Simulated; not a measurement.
H$_{2}$Al$_{2}$Br$_{4}$O$_{2}$, singlet, geometry from GFN2-xTB (such geometries of metal compounds can be far from the true shape); the program with BLYP/STO-3G.

Here is a job for the program.
Input:
```yaml
crystal:
  periodic: [false, false, false]
  atoms:
    - {symbol: Al, position_ang: [1.38701009, 0.11233552, -0.00946622]}
    - {symbol: Al, position_ang: [-1.38701009, -0.11233552, 0.00946622]}
    - {symbol: O, position_ang: [-0.09847626, 1.21491156, -0.01160430]}
    - {symbol: H, position_ang: [-0.17618393, 2.17359896, -0.02076126]}
    - {symbol: Br, position_ang: [2.46872936, 0.21877286, 1.95431315]}
    - {symbol: Br, position_ang: [2.44502965, 0.17919805, -1.98784913]}
    - {symbol: O, position_ang: [0.09847626, -1.21491156, 0.01160430]}
    - {symbol: H, position_ang: [0.17618393, -2.17359896, 0.02076126]}
    - {symbol: Br, position_ang: [-2.44502965, -0.17919805, 1.98784913]}
    - {symbol: Br, position_ang: [-2.46872936, -0.21877286, -1.95431315]}
basis:
  gaussian:
    orbitals: STO-3G
hamiltonian:
  xc: blyp
```

Output, abridged:

```
Functional definition: BLYP
1083 factors; integrals over basis functions are off by at most 7.6e-5 eV
mean field evaluation 1: about -294215.5499 eV, gradient 4.2e1 eV
mean field evaluation 2: about -294211.7870 eV, gradient 5.4e1 eV
mean field evaluation 4: about -294222.0346 eV, gradient 2.9e0 eV
mean field evaluation 8: about -294222.0188 eV, gradient 3.2e-2 eV
mean field -294222.01883631 eV, -10812.4597613873 hartree, gradient 1.3e-5 eV, S^2 0.000000; 0 other end points of the search recorded, 0 dependent functions left out
reference -294222.01916511 eV, -10812.4597734703 hartree; 92, 92 occupied and 10, 10 virtual orbitals, 1083 factors
Total energy: -294222.01916511 eV, -10812.4597734703 hartree
```
